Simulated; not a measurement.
Geometry optimisation, RKS PBE/6-31G*.

Input file:

```yaml
crystal:
  periodic: [false, false, false]
  atoms:
    - { symbol: Si, position_ang: [-0.737393, -0.098237, 0.318077] }
    - { symbol: H, position_ang: [1.497687, -0.290879, 1.744105] }
    - { symbol: Cl, position_ang: [2.505278, 0.228518, 1.024004] }
    - { symbol: C, position_ang: [-1.029399, 1.499532, -0.689455] }
    - { symbol: H, position_ang: [-2.11203, 1.569511, -0.920282] }
    - { symbol: H, position_ang: [-0.75128, 2.389644, -0.101389] }
    - { symbol: H, position_ang: [-0.491911, 1.51236, -1.65291] }
    - { symbol: Cl, position_ang: [-1.004053, -1.53725, -1.22225] }
basis:
  gaussian: { orbitals: "6-31G*" }
hamiltonian:
  xc: pbe
relax:
  f_tol: 0.03
  max_steps: 50
```

Run as:

```bash
$ dft run input.yaml --threads 1 --pin off --max-ram 2048MiB --backend cpu --events-out ev --progress --plain --runs-dir out
```

Q: Where does it end, and by what steps?

A: The forces met the threshold. After 25 steps the energy has fallen by 0.116 eV; Cl3 moved furthest, 1.16 Å.

```csv
step,energy less start (eV),largest force component (eV/Å),accepted
0,0.0000,0.547,yes
1,-0.0069,0.896,yes
2,-0.0397,0.208,yes
3,-0.0504,0.399,yes
4,-0.0632,0.110,yes
5,-0.0618,0.159,no
6,-0.0675,0.047,yes
7,-0.0754,0.088,yes
8,-0.0832,0.258,yes
9,-0.0861,0.485,yes
10,-0.0926,0.244,yes
11,-0.1004,0.144,yes
12,-0.0961,0.278,no
13,-0.1048,0.057,yes
14,-0.1083,0.093,yes
15,-0.1068,0.338,no
16,-0.1106,0.080,yes
17,-0.1119,0.081,yes
18,-0.1125,0.096,yes
19,-0.1141,0.036,yes
20,-0.1146,0.087,yes
21,-0.1152,0.055,yes
22,-0.1157,0.045,yes
23,-0.1157,0.115,yes
24,-0.1162,0.045,yes
25,-0.1164,0.009,yes
```

```xyz
8
Properties=species:S:1:pos:R:3
Si -0.178 0.064 -0.130
H 1.702 -0.178 1.266
Cl 2.779 -0.219 2.054
C -1.159 1.556 -0.790
H -2.244 1.441 -0.614
H -0.814 2.493 -0.322
H -1.020 1.640 -1.886
Cl -1.190 -1.523 -1.079
```

Time of the run: 76 s on 1 thread of Arm Neoverse V1, on a shared host, peak memory 0.12 GiB.
